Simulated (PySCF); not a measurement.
Isomers of C6H6FOP, mass 144.014 u with the commonest isotopes. Computed with CAM-B3LYP/def2-SVPD in PySCF (dipole) on a GFN2-xTB geometry, gas phase. One conformer each, none proved a minimum here; rigid rotors.

**Question.** Order these by rotational constant C, largest first.
A. `[CH3:1]/[C:2]([F:3])=[P:4]\[c:5]1[cH:6][cH:7][o:8][cH:9]1` with C2–P4–C5–C6 59°
B. `[CH3:1][O:2][c:3]1[cH:4][cH:5][cH:6][p:7][c:8]1[F:9]` with C1–O2–C3–C4 0°
C. `[CH3:1][O:2][c:3]1[cH:4][cH:5][cH:6][c:7]([F:8])[p:9]1` with C1–O2–C3–C4 180°

**Answer.** B (798.7 MHz), C (781.6 MHz), A (713.5 MHz).

**Question.** Order these by radius of gyration √(Σ m r²/M), smallest first.
A. `[CH3:1]/[C:2]([F:3])=[P:4]\[c:5]1[cH:6][cH:7][o:8][cH:9]1` with C2–P4–C5–C6 59°
B. `[CH3:1][O:2][c:3]1[cH:4][cH:5][cH:6][c:7]([F:8])[p:9]1` with C1–O2–C3–C4 180°
C. `[CH3:1][O:2][c:3]1[cH:4][cH:5][cH:6][p:7][c:8]1[F:9]` with C1–O2–C3–C4 0°

**Answer.** C (2.099 Å), B (2.122 Å), A (2.267 Å).

**Question.** Order these by rotational constant A, smallest first.
A. `[CH3:1]/[C:2]([F:3])=[P:4]\[c:5]1[cH:6][cH:7][o:8][cH:9]1` with C2–P4–C5–C6 59°
B. `[CH3:1][O:2][c:3]1[cH:4][cH:5][cH:6][p:7][c:8]1[F:9]` with C1–O2–C3–C4 0°
C. `[CH3:1][O:2][c:3]1[cH:4][cH:5][cH:6][c:7]([F:8])[p:9]1` with C1–O2–C3–C4 180°

**Answer.** B (2299 MHz), C (2565 MHz), A (3462 MHz).

```csv
SMILES,point group,Ia (u·Å²),Ib (u·Å²),Ic (u·Å²),κ,μa (D),μb (D),μc (D)
C/C(F)=P\c1ccoc1,C1,145.97,626.39,708.31,-0.93,1.49,2.03,0.30
COc1cccpc1F,Cs,219.81,416.16,632.73,-0.45,1.68,3.53,0.00
COc1cccc(F)p1,Cs,197.01,452.82,646.62,-0.62,1.46,1.24,0.00
```

Time and hardware: 3 timed runs behind this (TDDFT CAM-B3LYP/def2-SVPD; inputs of 15 atoms) took 48 s to 2.2 min of wall time each, on one thread of Intel Xeon 6975P-C (where recorded). Some hosts were shared with other jobs.
